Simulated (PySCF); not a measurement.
**Correlation energy of No(87+) (nobelium, charge +87)**

[Ne] 3s2 3p3, high-spin 4S determinant. Computed with PySCF 2.14 in an uncontracted even-tempered set (16 s from 35 bohr⁻², ratio 2.5; 13 p from 45 bohr⁻², ratio 2.5; 4 d from 170 bohr⁻², ratio 2.7; 4 f from 250 bohr⁻², ratio 2.7), with the spin-free X2C one-electron Hamiltonian (Gaussian nucleus). Frozen: 1s2; 13 electrons correlated; the 18 highest virtual orbitals of each spin left out.

| level | correlation energy (mhartree) |
| --- | --- |
| CCSD | -622.11 |
| (T) | -0.19 |
| CCSD(T) | -622.30 |

Diagnostics: T1 = 5.4e-05, D1 = 0.0001, largest double amplitude 0.009.

Spin-orbit coupling is strong in this species (close to jj coupling), so the high-spin LS determinant is a model state, not a physical level.

Cost of the coupled-cluster step: of the order of 50 core-seconds, for 13 correlated electrons.

Iterations:

```
CC2 = 0
CCSD nocc = (np.int64(8), np.int64(5)), nmo = (84, 84)
frozen orbitals [[0, 85, 86, 87, 88, 89, 90, 91, 92, 93, 94, 95, 96, 97, 98, 99, 100, 101, 102], [0, 85, 86, 87, 88, 89, 90, 91, 92, 93, 94, 95, 96, 97, 98, 99, 100, 101, 102]]
max_cycle = 100
direct = 0
conv_tol = 1e-08
conv_tol_normt = 1e-06
diis_space = 8
diis_start_cycle = 0
Init t2, MP2 energy = -0.617051702895564
Init E_corr(UCCSD) = -0.617051702895567
cycle = 1  E_corr(UCCSD) = -0.621672306138012  dE = -0.00462060324  norm(t1,t2) = 0.00155708
cycle = 2  E_corr(UCCSD) = -0.622075886380871  dE = -0.000403580243  norm(t1,t2) = 0.000128045
cycle = 3  E_corr(UCCSD) = -0.622108690557909  dE = -3.2804177e-05  norm(t1,t2) = 1.0962e-05
cycle = 4  E_corr(UCCSD) = -0.622108625143155  dE = 6.54147536e-08  norm(t1,t2) = 1.64754e-07
cycle = 5  E_corr(UCCSD) = -0.622108624661707  dE = 4.81448659e-10  norm(t1,t2) = 1.09931e-09
UCCSD converged
E(UCCSD) = -25814.94672013173  E_corr = -0.6221086246617067
UCCSD(T) correction = -0.000193363200969005
```

At this charge the one-electron X2C treatment keeps the bare 1/r₁₂, with no two-electron picture change or Breit term. The effect here is smaller than on the frozen 1s shell; and a scalar Hamiltonian misses the large spin-orbit splitting of the p shells, which matters for ns² → np² pairs.

Spin-orbit coupling is strong in this species, so the high-spin LS determinant is a model state.
